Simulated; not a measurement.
Task: Coulomb parameter of the 3d shell of the zinc ion Zn3+ in the model configuration [Ar] 3d8 4p1, as a second difference U = [E(n + 0.5) + E(n - 0.5) - 2 E(n)] / (0.5)^2 with all orbitals relaxed. "Bare": the charge of the atom changes with n. "Screened": the 4p shell takes up the change at fixed total charge, which measures U(3d,3d) + U(4p,4p) - 2 U(3d,4p). All-electron calculation, scalar-relativistic Kohn-Sham, PBEsol, spin-unpolarised, spherical densities, finite nucleus; Fermi nuclear charge, rms radius 3.9283 fm. Program: a radial shooting solver on a logarithmic mesh with Libxc functionals. Estimate both.

Result: U(bare) = 22.371 eV, U(screened by 4p) = 7.053 eV, against the Slater integral F0(3d,3d) = 32.150 eV with frozen orbitals.

Run times: 5 timed runs behind this took 0.07 to 0.08 s of wall time each (median 0.07 s), on one thread (processor not recorded).
